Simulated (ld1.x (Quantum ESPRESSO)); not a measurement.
**Pseudopotential generation for lead: ultrasoft, PBE, scalar-relativistic.**

Input for ld1.x (Quantum ESPRESSO) 7.5:

```
&input
   title='Pb', zed=82., rel=1, dft='PBE', iswitch=3,
   config='[Xe] 4f14 5d10 6s2 6p2',
   nld=3, rlderiv=3.30, eminld=-4.0, emaxld=5.0, deld=0.02
 /
 &inputp
   pseudotype=3, tm=.true., lloc=-1, rcloc=1.50,
   nlcc=.false.,
   file_pseudopw='Pb.UPF', file_wfcaegen='ae.wfc', file_wfcncgen='nc.wfc', file_beta='beta', file_chi='chi', file_wfcusgen='us.wfc'
 /
6
6S  1  0   2.00   0.00  1.45  1.85  0.0
6S  1  0   0.00   3.80  1.45  1.85  0.0
6P  2  1   2.00   0.00  2.55  3.05  0.0
6P  2  1   0.00   0.60  2.55  3.05  0.0
5D  3  2  10.00   0.00  1.45  1.70  0.0
5D  3  2   0.00   1.30  1.45  1.70  0.0
 &test
   configts(1)='5d10 6s2 6p2'
 /
```

Command:

```bash
ld1.x < Pb.in > Pb.out
```

The program printed (shortened: banner, matrices, multipoles, cross overlaps and the repeated all-electron block are left out):

```
Program LD1 v.7.5
     --------------------------- All-electron run ----------------------------

     Pb
     scalar relativistic calculation

     atomic number is 82.00
     dft =PBE   lsd =0 sic =0 latt =0  beta=0.20 tr2=1.0E-14
     Exchange-correlation= PBE
                           (   1   4   3   4   0   0   0)
     mesh =1281 r(mesh) =  98.81810 a.u. xmin = -7.00 dx = 0.01250
     1 Ry =  13.60569312 eV, c = 137.03599908

     n l     nl                  e(Ry)          e(Ha)          e(eV)
     1 0     1S 1( 2.00)     -6478.0679     -3239.0339    -88138.6038
     2 0     2S 1( 2.00)     -1158.6573      -579.3286    -15764.3356
     2 1     2P 1( 6.00)      -993.6451      -496.8225    -13519.2297
     3 0     3S 1( 2.00)      -278.1385      -139.0693     -3784.2672
     3 1     3P 1( 6.00)      -230.8358      -115.4179     -3140.6813
     4 0     4S 1( 2.00)       -62.9731       -31.4865      -856.7923
     4 1     4P 1( 6.00)       -47.4752       -23.7376      -645.9325
     3 2     3D 1(10.00)      -182.6494       -91.3247     -2485.0723
     5 0     5S 1( 2.00)       -10.5956        -5.2978      -144.1611
     5 1     5P 1( 6.00)        -6.3087        -3.1544       -85.8346
     4 2     4D 1(10.00)       -29.5533       -14.7766      -402.0927
     4 3     4F 1(14.00)        -9.7674        -4.8837      -132.8923
     5 2     5D 1(10.00)        -1.5565        -0.7782       -21.1771
     6 0     6S 1( 2.00)        -0.8849        -0.4425       -12.0398
     6 1     6P 1( 2.00)        -0.2571        -0.1285        -3.4974

     final scf error:  3.7E-15 reached in  31 iterations

     Etot =  -41763.824751 Ry,  -20881.912375 Ha, -568225.783204 eV

     Ekin =   47222.243069 Ry,   23611.121535 Ha,  642491.347777 eV
     Encl = -104292.783425 Ry,  -52146.391713 Ha,-1418975.606225 eV
     Eh   =   16079.498780 Ry,    8039.749390 Ha,  218772.725967 eV
     Exc  =    -772.783175 Ry,    -386.391587 Ha,  -10514.250723 eV

     normalization and overlap integrals

     s(1S/1S) =  1.000000  <r> =   0.0160  <r2> =    0.0004  r(max) =   0.0099
     s(2S/2S) =  1.000000  <r> =   0.0676  <r2> =    0.0054  r(max) =   0.0575
     s(2P/2P) =  1.000000  <r> =   0.0614  <r2> =    0.0046  r(max) =   0.0476
     s(3S/3S) =  1.000000  <r> =   0.1745  <r2> =    0.0348  r(max) =   0.1601
     s(3P/3P) =  1.000000  <r> =   0.1765  <r2> =    0.0361  r(max) =   0.1622
     s(4S/4S) =  1.000000  <r> =   0.3842  <r2> =    0.1665  r(max) =   0.3609
     s(4P/4P) =  1.000000  <r> =   0.4100  <r2> =    0.1909  r(max) =   0.3842
     s(3D/3D) =  1.000000  <r> =   0.1599  <r2> =    0.0299  r(max) =   0.1311
     s(5S/5S) =  1.000000  <r> =   0.8534  <r2> =    0.8160  r(max) =   0.7932
     s(5P/5P) =  1.000000  <r> =   0.9771  <r2> =    1.0769  r(max) =   0.8766
     s(4D/4D) =  1.000000  <r> =   0.4310  <r2> =    0.2143  r(max) =   0.3890
     s(4F/4F) =  1.000000  <r> =   0.4539  <r2> =    0.2467  r(max) =   0.3520
     s(5D/5D) =  1.000000  <r> =   1.3050  <r2> =    1.9863  r(max) =   1.0707
     s(6S/6S) =  1.000000  <r> =   2.3105  <r2> =    6.0709  r(max) =   1.9509
     s(6P/6P) =  1.000000  <r> =   3.3779  <r2> =   13.3649  r(max) =   2.6665

     ------------------------ End of All-electron run ------------------------

     --------------------- Generating US pseudopotential ---------------------

      Generating local potential from pseudized AE potential:
      Matching radius rcloc =   1.5000

      Local pseudo, rcloc= 1.482 Estimated cut-off energy=    11.52 Ry

      Wfc   6S  rcut= 1.445  Using Troullier-Martins method
      Wfc-us  6S rcutus= 1.856  Estimated cut-off energy=    12.55 Ry

      Wfc   6S  rcut= 1.445  Using Troullier-Martins method
      Wfc-us  6S rcutus= 1.856  Estimated cut-off energy=    20.06 Ry

      Wfc   6P  rcut= 2.568  Using Troullier-Martins method
      Wfc-us  6P rcutus= 3.060  Estimated cut-off energy=     8.20 Ry

      Wfc   6P  rcut= 2.568  Using Troullier-Martins method
      Wfc-us  6P rcutus= 3.060  Estimated cut-off energy=    10.88 Ry

      Wfc   5D  rcut= 1.445  Using Troullier-Martins method
      Wfc-us  5D rcutus= 1.679  Estimated cut-off energy=    41.84 Ry

      Wfc   5D  rcut= 1.445  Using Troullier-Martins method
      Wfc-us  5D rcutus= 1.679  Estimated cut-off energy=    67.83 Ry

     ------------------- End of pseudopotential generation -------------------

     Computing logarithmic derivative in   3.31862
     Computing logarithmic derivative in   3.31862
     Computing the partial wave expansion
     R is outside the sphere for l=    0 j= 0.00
     R is outside the sphere for l=    0 j= 0.00
     R is outside the sphere for l=    1 j= 0.00
     R is outside the sphere for l=    1 j= 0.00
     R is outside the sphere for l=    2 j= 0.00
     R is outside the sphere for l=    2 j= 0.00

     ---------------------- Testing the pseudopotential ----------------------

     Pb
     scalar relativistic calculation

     atomic number is 82.00   valence charge is 14.00
     dft =PBE   lsd =0 sic =0 latt =0  beta=0.20 tr2=1.0E-14
     mesh =1281 r(mesh) =  98.81810 xmin = -7.00 dx = 0.01250

     n l     nl             e AE (Ry)        e PS (Ry)    De AE-PS (Ry)
     3 2     5D   1(10.00)       -1.55649       -1.55652        0.00003
     1 0     6S   1( 2.00)       -0.88491       -0.88493        0.00001
     2 1     6P   1( 2.00)       -0.25706       -0.25706        0.00000

     eps = 5.7E-17  iter = 13

     Etot =  -41763.824751 Ry,  -20881.912375 Ha, -568225.783204 eV
     Etotps =  -119.790588 Ry,     -59.895294 Ha,   -1629.833983 eV

     Ekin =      57.898495 Ry,      28.949247 Ha,     787.749155 eV
     Encl =    -286.871877 Ry,    -143.435938 Ha,   -3903.090723 eV
     Ehrt =     106.279345 Ry,      53.139672 Ha,    1446.004148 eV
     Ecxc =     -14.481458 Ry,      -7.240729 Ha,    -197.030280 eV
     Epseu=      17.384908 Ry,       8.692454 Ha,     236.533718 eV

     ---------------------- End of pseudopotential test ----------------------
```

Note: ghost states, extra bound levels that the all-electron valence spectrum of the same l lacks: s at -151.1 eV, p at -57.7 eV (d not tested). A true bound ghost makes a file unfit for plane-wave use. Its overlap operator is not positive definite in a basis up to 400 Ry (lowest eigenvalue d -6.24), so the file is unfit for use: the generalised eigenproblem breaks down once the basis is large enough, and its test numbers describe a broken file.

Generation and configuration tests took about 2.1 s on one core of a shared server CPU.

Transferability test of the new file with ld1.x, input:

```
&input
   title='Pb', zed=82., rel=1, dft='PBE', iswitch=2,
   config='[Xe] 4f14 5d10 6s2 6p2'
 /
 &test
   file_pseudo='Pb.UPF', nconf=8,
   configts(1)='5d10 6s2 6p2',
   configts(2)='5d10 6s2 6p1',
   configts(3)='5d10 6s2 6p0',
   configts(4)='5d10 6s1 6p0',
   configts(5)='5d10 6s1 6p3',
   configts(6)='5d10 6s2 6p2.3',
   configts(7)='5d9 6s2 6p3',
   configts(8)='5d10 6s0 6p4'
 /
```

```bash
ld1.x < Pb.test.in > Pb.test.out
```

Pseudopotential blocks of its output, shortened (energy terms left out):

```
     ---------------------- Testing the pseudopotential ----------------------

     n l     nl             e AE (Ry)        e PS (Ry)    De AE-PS (Ry)
     3 2     5D   1(10.00)       -1.55649       -1.55652        0.00003
     1 0     6S   1( 2.00)       -0.88491       -0.88493        0.00001
     2 1     6P   1( 2.00)       -0.25706       -0.25706        0.00000

     eps = 6.1E-17  iter = 13

     Etot =  -41763.824751 Ry,  -20881.912375 Ha, -568225.783202 eV
     Etotps =  -119.790588 Ry,     -59.895294 Ha,   -1629.833983 eV

     ---------------------- End of pseudopotential test ----------------------

          ---------------------- Testing the pseudopotential ----------------------

     n l     nl             e AE (Ry)        e PS (Ry)    De AE-PS (Ry)
     3 2     5D   1(10.00)       -2.12059       -2.11275       -0.00784  !
     1 0     6S   1( 2.00)       -1.41319       -1.41132       -0.00187
     2 1     6P   1( 1.00)       -0.72442       -0.72457        0.00015

     eps = 5.5E-15  iter = 69

     Etot =  -41763.341467 Ry,  -20881.670733 Ha, -568219.207784 eV
     Etotps =  -119.307007 Ry,     -59.653503 Ha,   -1623.254518 eV
     dEtot_ae =       0.483284 Ry
     dEtot_ps =       0.483582 Ry,   Delta E=      -0.000297 Ry

     ---------------------- End of pseudopotential test ----------------------

          ---------------------- Testing the pseudopotential ----------------------

     n l     nl             e AE (Ry)        e PS (Ry)    De AE-PS (Ry)
     3 2     5D   1(10.00)       -2.78165       -2.76964       -0.01200  !
     1 0     6S   1( 2.00)       -2.01698       -2.01471       -0.00227
     2 1     6P   1( 0.00)       -1.26226       -1.26207       -0.00020

     eps = 9.0E-15  iter = 48

     Etot =  -41762.353306 Ry,  -20881.176653 Ha, -568205.763176 eV
     Etotps =  -118.318346 Ry,     -59.159173 Ha,   -1609.803105 eV
     dEtot_ae =       1.471445 Ry
     dEtot_ps =       1.472242 Ry,   Delta E=      -0.000798 Ry

     ---------------------- End of pseudopotential test ----------------------
```

The test run then stopped with an error in chargeps: “negative rho”.
